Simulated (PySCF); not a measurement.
PySCF was given this input:
```python
from pyscf import gto, scf, dft

mol = gto.M(
    atom='''
C    -0.718749    0.136340   -0.025103
C     0.718749   -0.136340    0.025103
H    -1.256104   -0.586564   -0.677107
H    -0.972354    1.161056   -0.292177
H    -1.231874   -0.165888    0.913944
H     0.972354   -1.161056    0.292177
H     1.256104    0.586564    0.677107
H     1.231874    0.165888   -0.913944
''',
    basis='cc-pvdz',
    charge=1,
    spin=1,
    verbose=4,
)

mf = dft.UKS(mol)
mf.xc = 'wb97x_v'
mf.kernel()
```

Question: What is the computed nuclear repulsion energy (WB97X-V/cc-pVDZ (PySCF))?

Answer: 42.7158 Eh

Question: Predict the number of basis functions from WB97X-V/cc-pVDZ.

Answer: 58

Question: Predict the <S^2> from WB97X-V/cc-pVDZ.

Answer: 0.754

These values belong to the state on which the SCF converged, which isn't shown to be the lowest.
